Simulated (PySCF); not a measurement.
Orbital gap (eV) of eight silicon and germanium compounds: PBE beside ωB97X, computed with PySCF for isolated molecules in the bases named; differences from unrounded values. The eight are the first of their class met in an unordered collection, after screening for sound electronic states; none was chosen by its value. Each molecule has one DFT geometry for both levels.

| molecule | basis | ωB97X | PBE | difference |
|---|---|---|---|---|
| C3H7ClOSi, SMILES C([Si@@H](C)O)(Cl)=C | def2-TZVP | 11.37 | 4.75 | -6.62 |
| C4H5NSi, SMILES C#C[SiH](N)C#C | def2-TZVP | 11.56 | 4.72 | -6.84 |
| CH11NOSi3, SMILES O[Si@@H]([SiH3])CN[SiH3] | def2-TZVP | 10.58 | 4.04 | -6.54 |
| FH6NOSi2, SMILES F[Si@H](N[SiH3])O | def2-TZVP | 12.62 | 5.96 | -6.67 |
| C₃H₇ClSi, SMILES C(/[SiH2]C)=C\Cl | def2-TZVP | 11.25 | 4.70 | -6.55 |
| C2H5FN2Si, SMILES [Si@@H]1([C@@H](F)N=C1)N | def2-TZVP | 10.63 | 3.45 | -7.17 |
| C4H7NSi, SMILES C/C(C#N)=C/[SiH3] | def2-TZVP | 10.54 | 4.17 | -6.37 |
| (2R)-1-silyloxypropan-2-ol (C₃H₁₀O₂Si), SMILES C[C@@H](O)CO[SiH3] | def2-TZVP | 12.28 | 5.26 | -7.02 |

PBE lies below ωB97X in 8 and above it in 0 of the eight; the mean signed difference is -6.72 and the largest -7.17 eV.
